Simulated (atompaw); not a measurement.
bismuth (Bi): PAW (atompaw) pseudisation with PBEsol, scalar-relativistic reference atom.

- Element: Bi (Z = 83)
- Generator: atompaw 4.2.0.5
- Type: PAW
- Functional: PBEsol
- Relativity: scalar-relativistic
- Frozen core: [Xe] 4f14 5d10
- Valence charge: 5
- Reference configuration: 6s2 6p3
- Partial waves: 6s (bound): rc 2.20 bohr; 6s channel at -0.65 Ry: rc 2.10 bohr; 6p (bound): rc 2.20 bohr; 6p channel at 0.75 Ry: rc 2.20 bohr; 6d channel at 0.35 Ry: rc 1.90 bohr
- Local potential: bessel scheme, radius 2.05 bohr
- Core correction: smooth core density matched at 1.20 bohr
- Augmentation charge: besselshape compensation charge, radius 2.00 bohr; PAW radius 2.20 bohr; waves and projectors: custom polynom2 7 10 vanderbiltortho

All-electron outer shells of the reference configuration (PBEsol, scalar-relativistic, ld1.x):

```csv
shell,level (eV),outermost node (bohr),outermost maximum (bohr)
5p,-95.82,0.48,0.86
5d,-27.06,0.51,1.03
6s,-14.53,0.98,1.86
6p,-4.60,1.14,2.44
```

Task: Estimate the cutoffs (Ry, on a coarse ladder) from which the occupation-weighted sum of valence levels, in a spherical-Bessel basis at the reference potential, stays within 10 and 1 mRy of its value at 400 Ry.

Result: 10 Ry and 15 Ry.

Task: What does a ghost test show?

Result: Ghost state, extra bound levels that the all-electron valence spectrum of the same l lacks: d at -8.3 eV. A true bound ghost makes a file unfit for plane-wave use.

Task: Is the overlap operator S = 1 + Σ q|β⟩⟨β| positive definite (Bessel basis up to 400 Ry)?

Result: Yes: its lowest eigenvalue is 0.25 (s channel).

Cost: the atompaw run behind this needed 13 s on one thread (processor not recorded).
